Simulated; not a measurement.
**Which isomer of F2GeH5NSi gives these data?**

These gas-phase data were calculated for one isomer of F2GeH5NSi at PBE0-D3(BJ)/def2-SVP (harmonic, unscaled wavenumbers; equilibrium rotational constants with average atomic masses):

| Item | Value |
| --- | --- |
| rotational constants | 5.476, 1.157, 1.067 GHz |
| all wavenumbers above 1500 cm⁻¹ | 3652, 2329, 2182, 2174, 2171 |

Candidates:

(1) `F[SiH](F)[NH][GeH3]`, a singlet
(2) `F[SiH2][NH][GeH2][F]`, a singlet
(3) `N[Si](F)(F)[GeH3]`, a singlet

Problem. Which candidate do the data belong to?

Solution. Candidate (1). 1 mode lies between 3250 and 3800 cm⁻¹, one for each N–H bond, while (3) has 2. 3 modes lie between 1900 and 2250 cm⁻¹, one for each Ge–H bond, while (2) has 2.

The same quantities for all candidates:

|  | rotational constants (GHz) | wavenumbers above 1500 cm⁻¹ | E above the lowest, PBE0-D3(BJ)/def2-SVP (kcal/mol) |
| --- | --- | --- | --- |
| (1) | 5.476, 1.157, 1.067 | 3652, 2329, 2182, 2174, 2171 | 0.7 |
| (2) | 7.19, 1.042, 0.9688 | 3625, 2287, 2277, 2218, 2202 | 17.5 |
| (3) | 3.669, 1.347, 1.315 | 3722, 3616, 2174, 2168, 2152, 1530 | 0.0 |

Each candidate is one conformer. Programs: an electronic-structure code.

Timing: 6 timed runs behind this (inputs of 10 atoms) needed 69 s to 2.9 min of wall time each (median 2.4 min), on 2 threads of Intel Xeon Platinum 8259CL (Skylake/Cascade Lake). Launch command: `dft run input.yaml --threads 2 --pin off --max-ram 4350MiB --events-out events.jsonl --progress --plain --runs-dir runs`. The hosts were shared with other jobs. The program was a development build.
